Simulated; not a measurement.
Correlation energies from several functionals, in hartree. Species: Ac3+ [Rn]; Yb [Xe] 4f14 6s2; Ge2+ [Ar] 3d10 4s2; Xe3+ [Kr] 4d10 5s2 5p3. Method: non-relativistic Kohn-Sham, PBE, spin-polarised, spherical densities, point nucleus; computed with a radial shooting solver on a logarithmic mesh with Libxc functionals. Every spin shell is full or empty, so the densities are truly spherical. Functionals are evaluated on that one density, not self-consistently.

functional     Ac3+       Yb     Ge2+     Xe3+
PW92        -9.1867  -7.1096  -2.7678  -5.0070
VWN5        -9.2230  -7.1392  -2.7808  -5.0292
PZ          -9.1979  -7.1132  -2.7642  -5.0038
PBE         -5.4263  -4.1272  -1.4557  -2.7869
PBEsol      -6.0658  -4.6353  -1.6685  -3.1530
AM05        -8.6727  -6.6764  -2.5521  -4.6734
B95         -6.7839  -5.1153  -1.7616  -3.4290
Tao-Mo      -5.3099  -4.0284  -1.3911  -2.6954

Timing: 4 timed runs behind this took 0.27 to 0.49 s of wall time each, on one thread (processor not recorded).
